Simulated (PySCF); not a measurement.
BiI₃, singlet, geometry from GFN2-xTB (such geometries of metal compounds can be far from the true shape) (core potentials on Bi, I).

Input for PySCF:
```python
from pyscf import gto, scf

mol = gto.M(
    atom='''
Bi   -0.003037   -0.013326    0.921176
I     0.412683   -2.360863   -0.513763
I     1.846815    1.546753   -0.452507
I    -2.254741    0.834978   -0.476327
''',
    basis='def2-svp',
    ecp={'Bi': 'def2-svp', 'I': 'def2-svp'},
    charge=0,
    spin=0,
    verbose=5,
)

mf = scf.RHF(mol)
mf = mf.density_fit(auxbasis='def2-universal-jkfit')
mf.kernel()
```

Task: Predict the HOMO energy from DF-HF/def2-SVP (PySCF).

Result: -9.72 eV

Task: What is the computed Mulliken (on the basis functions themselves) charges in atom order (DF-HF/def2-SVP)?

Result: Bi1 0.70, I2 -0.23, I3 -0.23, I4 -0.23

Task: Give the nuclear repulsion energy at the level DF-HF/def2-SVP.

Result: 566.3945 Eh

Task: Estimate the HOMO-LUMO gap that DF-HF/def2-SVP returns for this input.

Result: 9.64 eV

Task: Predict the number of basis functions from DF-HF/def2-SVP.

Result: 104

Task: Predict the dipole moment from DF-HF/def2-SVP.

Result: 3.44 D
